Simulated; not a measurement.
Nd+, 59 electrons, occupied as [Kr] 4d10 4f4 5s2 5p5 6s1 5d1 (not the ground configuration).

Method: scalar-relativistic Kohn-Sham, r2SCAN, spin-polarised, spherical densities, finite nucleus; open shells are filled with parallel spins first (spin-orbit coupling, left out, can overturn this in heavy ions); meta-GGA in the generalised Kohn-Sham scheme; Fermi nuclear charge, rms radius 4.9123 fm; computed with a radial shooting solver on a logarithmic mesh with Libxc functionals.

Energy parts (hartree):
part                       energy
total                  -9623.7308
kinetic                10242.2479
electron-nucleus      -23355.1533
Hartree                 3711.7466
exchange-correlation    -222.5720

Orbitals (lengths in bohr, moments of r in powers of bohr; <r^-3> diverges for s and p1/2):
| orbital | occ. | eigenvalue (hartree) | <1/r> | <r^-3> |
|---|---|---|---|---|
| 1s up | 1 | -1597.717 | 66.04 | - |
| 1s down | 1 | -1597.713 | 66.04 | - |
| 2s up | 1 | -259.4064 | 15.27 | - |
| 2s down | 1 | -259.4047 | 15.27 | - |
| 2p up | 3 | -231.8073 | 14.39 | 9019 |
| 2p down | 3 | -231.8040 | 14.39 | 9019 |
| 3s up | 1 | -56.80603 | 5.577 | - |
| 3s down | 1 | -56.75425 | 5.581 | - |
| 3p up | 3 | -48.05336 | 5.263 | 1842 |
| 3p down | 3 | -48.00055 | 5.267 | 1845 |
| 3d up | 5 | -35.91249 | 4.986 | 250.3 |
| 3d down | 5 | -35.86941 | 4.989 | 250.8 |
| 4s up | 1 | -11.72008 | 2.320 | - |
| 4s down | 1 | -11.57262 | 2.320 | - |
| 4p up | 3 | -8.83992 | 2.138 | 396.0 |
| 4p down | 3 | -8.68999 | 2.139 | 396.1 |
| 4d up | 5 | -4.73188 | 1.869 | 44.56 |
| 4d down | 5 | -4.57580 | 1.871 | 44.64 |
| 5s up | 1 | -1.87757 | 0.9028 | - |
| 5s down | 1 | -1.73698 | 0.8879 | - |
| 5p up | 3 | -1.16968 | 0.7696 | 55.58 |
| 5p down | 2 | -1.04430 | 0.7563 | 52.85 |
| 4f up | 4 | -0.40760 | 1.275 | 5.034 |
| 6s up | 1 | -0.34479 | 0.3292 | - |
| 5d up | 1 | -0.33447 | 0.4918 | 2.986 |
| 4f down | 0 | -0.24669 | 1.263 | 4.983 |
| 6p up | 0 | -0.21170 | 0.2731 | 6.832 |

The highest occupied level is 5d up at -9.101 eV. The electron density at the nucleus is 4.722e+05 e/bohr^3 (large components only). Spin moment in Bohr magnetons: 7.

Run time: the run behind this took 0.42 s of wall time on one thread (processor not recorded).
